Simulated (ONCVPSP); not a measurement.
# Pa, ONCV: configuration errors across variants

ONCVPSP 4.0.1 input, shortened (lines: element, Z, core and valence counts, functional; n l f; lmax; l rc ep ncon nbas qcut; lloc lpopt rc5 dvloc0; l nproj debl; icmod fcfact rcfact), PBEsol, scalar-relativistic:

```
  Pa 91.00   13    5  -116133      upf
    1    0    2.00
    2    0    2.00
    2    1    6.00
    3    0    2.00
    3    1    6.00
    3    2   10.00
    4    0    2.00
    4    1    6.00
    4    2   10.00
    4    3   14.00
    5    0    2.00
    5    1    6.00
    5    2   10.00
    5    3    2.00
    6    0    2.00
    6    1    6.00
    6    2    2.00
    7    0    1.00
    3
    0    2.25    0.00    3    6    4.60
    1    3.20    0.00    4    8    4.10
    2    2.95    0.00    3    8    3.00
    3    1.30    0.00    3    7    9.40
    4    3    1.20    4.00
    0    2    0.70
    1    2    1.60
    2    1    2.10
    3    2    1.60
    3    5.75    1.00
```

All-electron excitation energies from the reference (eV): (1) 5f2 6s2 6p6 6d1 7s2 -1.874; (2) 5f2 6s2 6p6 6d1 7s1 4.754; (3) 5f3 6s2 6p6 6d0 7s1 5.093.

3 further variants failed, have other tests or too few solved ones, and are left out.

A true bound ghost makes a file unfit for plane-wave use even where its test errors are small: the radial tests pick states by their node count and pass the ghost by.

Errors AE − PS in meV (a dash: test not solved or not reliable):

```csv
change,(1),(2),(3),bound ghosts,GHOST(+) flags above zero
base,-2.9,-4.5,-91,s,p
s: qcut 4; p: qcut 3.5; d: qcut 2.6; f: qcut 8.1,-3.5,-5.4,-103,s,p
s: qcut 4.5; p: qcut 4; d: qcut 2.9; f: qcut 9.1,-2.9,-4.6,-93,s,p
s: qcut 4.9; p: qcut 4.4; d: qcut 3.2; f: qcut 10.1,-2.6,-4.2,-87,s,p
s: qcut 5.2; p: qcut 4.6; d: qcut 3.4; f: qcut 10.6,-2.3,-3.9,-85,s,p
s: qcut 5.9; p: qcut 5.2; d: qcut 3.8; f: qcut 12,-1.6,-3.6,-86,s,p
```

Task: Give the same row for: s: qcut 3.5; p: qcut 3.1; d: qcut 2.3; f: qcut 7.1.

Result: -4.2, -6.4, -116; bound ghosts: s; GHOST(+) flags above zero: p.

Cost: 7 timed runs behind this took 7.2 to 7.6 s of wall time each (median 7.5 s), on one thread (processor not recorded).
